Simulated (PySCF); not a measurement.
H₅B₃N₃, charge -1, singlet, geometry from GFN2-xTB (a state made from the parent by changing its charge); PBE0/STO-3G in PySCF.

Here is a job for PySCF.
```python
from pyscf import gto, scf, dft

mol = gto.Mole()
mol.atom = '''
    B    -0.90282042    1.08164098    0.28505070
    N    -1.49487242   -0.14062443    0.03058787
    B    -0.69616374   -1.23205932   -0.25233251
    N     0.76741479   -1.10795947   -0.28538343
    B     1.38682116    0.13045991   -0.02837694
    N     0.55835230    1.23267596    0.25825577
    H    -1.52290935    2.09006731    0.54150788
    H    -1.12727750   -2.33937354   -0.48728013
    H     1.33487180   -1.92061508   -0.49489597
    H     2.58747553    0.24340690   -0.05294456
    H     0.97239181    2.13766211    0.44768506
'''
mol.basis = 'sto-3g'
mol.charge = -1
mol.verbose = 4
mol.symmetry = True
mol.build()

mf = dft.RKS(mol)
mf.xc = 'pbe0'
mf.irrep_nelec = {'A1': 22, 'A2': 4, 'B1': 2, 'B2': 14}
mf.kernel()
mf.analyze()
```

It wrote (shortened):

```
PySCF version 2.14.0

[INPUT] verbose = 4
[INPUT] num. atoms = 11
[INPUT] num. electrons = 42
[INPUT] charge = -1
[INPUT] spin (= nelec alpha-beta = 2S) = 0
[INPUT] symmetry True subgroup None
[INPUT] Mole.unit = angstrom
[INPUT] Symbol           X                Y                Z      unit          X                Y                Z       unit  Magmom
[...]
nuclear repulsion = 188.810032769161
point group symmetry = C2v
symmetry origin: [-9.21817462e-10 -1.38272645e-09  1.08314441e-17]
symmetry axis x: [-0.04086986  0.22258519 -0.9740562 ]
symmetry axis y: [-0.08667538  0.97040595  0.22538782]
symmetry axis z: [ 0.99539793  0.09363826 -0.02036769]
num. orbitals of irrep A1 = 17
num. orbitals of irrep A2 = 2
num. orbitals of irrep B1 = 4
num. orbitals of irrep B2 = 12
number of shells = 23
number of NR pGTOs = 105
number of NR cGTOs = 35
basis = sto-3g
ecp = {}

******** <class 'pyscf.dft.rks_symm.SymAdaptedRKS'> ********
method = SymAdaptedRKS
initial guess = minao
damping factor = 0
level_shift factor = 0
DIIS = <class 'pyscf.scf.diis.CDIIS'>
diis_start_cycle = 1
diis_space = 8
diis_damp = 0
SCF conv_tol = 1e-09
SCF conv_tol_grad = None
SCF max_cycles = 50
direct_scf = True
direct_scf_tol = 1e-13
XC library pyscf.dft.libxc version 7.1.2
    S. Lehtola, C. Steigemann, M. J. T. Oliveira, and M. A. L. Marques,  SoftwareX 7, 1–5 (2018)
XC functionals = pbe0
    C. Adamo and V. Barone,  J. Chem. Phys. 110, 6158 (1999)
    M. Ernzerhof and G. E. Scuseria,  J. Chem. Phys. 110, 5029 (1999)
radial grids:
    Treutler-Ahlrichs [JCP 102, 346 (1995); DOI:10.1063/1.469408] (M4) radial grids

becke partition: Becke, JCP 88, 2547 (1988); DOI:10.1063/1.454033
pruning grids: <function nwchem_prune>
grids dens level: 3
symmetrized grids: True
atomic radii adjust function: <function treutler_atomic_radii_adjust>
small_rho_cutoff = 0
Freeze 42 electrons in irreps ['A1', 'A2', 'B1', 'B2']
    0 free electrons in irreps
Set gradient conv threshold to 3.16228e-05
Initial guess from minao.
tot grids = 132888
init E= -239.456962089658
HOMO (A2) = 0.0169701344242847  LUMO (B1) = -0.317787729301208  gap/eV = -9.10923

WARN: A1 HOMO -0.285221489827297 > system LUMO -0.317787729301208

WARN: B1 LUMO -0.317787729301208 < system HOMO 0.0169701344242847

cycle= 1 E= -237.917391071125  delta_E= 1.54  |g|= 0.466  |ddm|= 4.95
HOMO (A2) = 0.437923871516598  LUMO (B1) = 0.117362957036937  gap/eV = -8.72291

WARN: B1 LUMO 0.117362957036937 < system HOMO 0.437923871516598

cycle= 2 E= -237.948382955513  delta_E= -0.031  |g|= 0.38  |ddm|= 1.28
HOMO (A2) = 0.358801183781176  LUMO (B1) = 0.0507914131721381  gap/eV = -8.38137

WARN: B1 LUMO 0.0507914131721381 < system HOMO 0.358801183781176

cycle= 3 E= -237.995342954861  delta_E= -0.047  |g|= 0.155  |ddm|= 0.698
HOMO (A2) = 0.36043583017365  LUMO (B1) = 0.0665536242141025  gap/eV = -7.99694

WARN: B1 LUMO 0.0665536242141025 < system HOMO 0.36043583017365

cycle= 4 E= -238.003023166158  delta_E= -0.00768  |g|= 0.0819  |ddm|= 0.325
HOMO (A2) = 0.355004081756748  LUMO (B1) = 0.0580821138971202  gap/eV = -8.07966

WARN: B1 LUMO 0.0580821138971202 < system HOMO 0.355004081756748

cycle= 5 E= -238.005641194902  delta_E= -0.00262  |g|= 0.00655  |ddm|= 0.112
HOMO (A2) = 0.356370196912164  LUMO (B1) = 0.0587697381319166  gap/eV = -8.09812

WARN: B1 LUMO 0.0587697381319166 < system HOMO 0.356370196912164

cycle= 6 E= -238.005655225476  delta_E= -1.4e-05  |g|= 0.00137  |ddm|= 0.00996
HOMO (A2) = 0.356278692564017  LUMO (B1) = 0.0588693603458107  gap/eV = -8.09292

WARN: B1 LUMO 0.0588693603458107 < system HOMO 0.356278692564017

cycle= 7 E= -238.005655834387  delta_E= -6.09e-07  |g|= 0.000393  |ddm|= 0.00161
HOMO (A2) = 0.35626448067605  LUMO (B1) = 0.0587946196060393  gap/eV = -8.09457

WARN: B1 LUMO 0.0587946196060393 < system HOMO 0.35626448067605

cycle= 8 E= -238.005655882828  delta_E= -4.84e-08  |g|= 0.000123  |ddm|= 0.000439
HOMO (A2) = 0.356259684636409  LUMO (B1) = 0.0587861526945348  gap/eV = -8.09467

WARN: B1 LUMO 0.0587861526945348 < system HOMO 0.356259684636409

cycle= 9 E= -238.005655888708  delta_E= -5.88e-09  |g|= 1.37e-05  |ddm|= 0.000153
HOMO (A2) = 0.356258952218226  LUMO (B1) = 0.0587846074219492  gap/eV = -8.09469

WARN: B1 LUMO 0.0587846074219492 < system HOMO 0.356258952218226

cycle= 10 E= -238.005655888779  delta_E= -7.01e-11  |g|= 5.02e-07  |ddm|= 1.8e-05
HOMO (A2) = 0.356258873208873  LUMO (B1) = 0.0587844710805308  gap/eV = -8.09469

WARN: B1 LUMO 0.0587844710805308 < system HOMO 0.356258873208873

Extra cycle  E= -238.005655888778  delta_E= 5.12e-13  |g|= 1.18e-06  |ddm|= 2.44e-06
converged SCF energy = -238.005655888778
**** SCF Summaries ****
Total Energy =                        -238.005655888777994
Nuclear Repulsion Energy =             188.810032769161410
One-electron Energy =                 -707.932227765329117
Two-electron Energy =                  281.116539107389713
Two-electron Coulomb Energy =          316.307965559890022
DFT Exchange-Correlation Energy =      -35.191426452500316
HOMO-LUMO gap [eV] =                    -8.094690787383039
Wave-function symmetry = A1
occupancy for each irrep:     A1   A2   B1   B2
                              11    2    1    7
**** MO energy ****
[...]
 ** Mulliken pop on meta-lowdin orthogonal AOs  **
 ** Mulliken pop  **
[...]
 ** Mulliken atomic charges  **
charge of    0B =     -0.37626
charge of    1N =      0.17708
charge of    2B =     -0.37626
charge of    3N =     -0.16263
charge of    4B =      0.08172
charge of    5N =     -0.16263
charge of    6H =     -0.14547
charge of    7H =     -0.14547
charge of    8H =      0.10383
charge of    9H =     -0.09774
charge of   10H =      0.10383

WARN: System has nonzero charge -1; the dipole moment is origin-dependent.
Location of origin: [0. 0. 0.]

Dipole moment(X, Y, Z, Debye):  4.25238,  0.40003, -0.08701
```
